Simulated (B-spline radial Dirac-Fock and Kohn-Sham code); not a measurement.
Cf⁺: K-LL lines in intermediate coupling

System: californium as Cf⁺ in the configuration 1s2 2s2 2p6 3s2 3p6 3d10 4s2 4p6 4d10 4f14 5s2 5p6 5d10 5f10 6s2 6p6 7s1.

Calculated with a radial finite-basis atomic code, using ΔSCF Dirac-Fock with Breit, self-energy and vacuum polarisation, finite nucleus, configuration average. The two-hole levels come from diagonalising the Coulomb interaction among the jj configurations; intensities are independent-particle Coulomb rates. Kinetic energies are from the vacuum level. Correlation energy is missing from these numbers. Open outer shells are spectators and are not coupled to the holes. The rates lack the Breit term, which in heavy atoms raises K-L1L1 and K-L1L2. Labels follow the leading weight; the literature often keeps the label of the LS limit.

```
kinetic energy (eV)  J  leading jj holes (weight)  leading LS term (weight)  intensity (%)
            82522.2  0                L1L1 (1.00)                ¹S0 (1.00)           17.4
            83433.2  1                L1L2 (1.00)                ³P1 (0.65)           25.5
            83491.9  0                L1L2 (1.00)                ³P0 (1.00)            5.0
            84229.8  0                L2L2 (1.00)                ³P0 (0.66)            2.3
            88626.6  1                L1L3 (1.00)                ¹P1 (0.65)            9.9
            88746.2  2                L1L3 (1.00)                ³P2 (1.00)            3.2
            89530.3  2                L2L3 (1.00)                ¹D2 (0.67)           28.4
            89564.3  1                L2L3 (1.00)                ³P1 (1.00)            0.2
            94719.8  0                L3L3 (1.00)                ¹S0 (0.66)            0.7
            94790.7  2                L3L3 (1.00)                ³P2 (0.67)            7.5
```

The strongest line, by its leading LS label ¹D2, lies at 89530.3 eV. The mean weight of the leading component is 1.00 in jj and 0.80 in LS coupling, so jj labels describe these levels better.
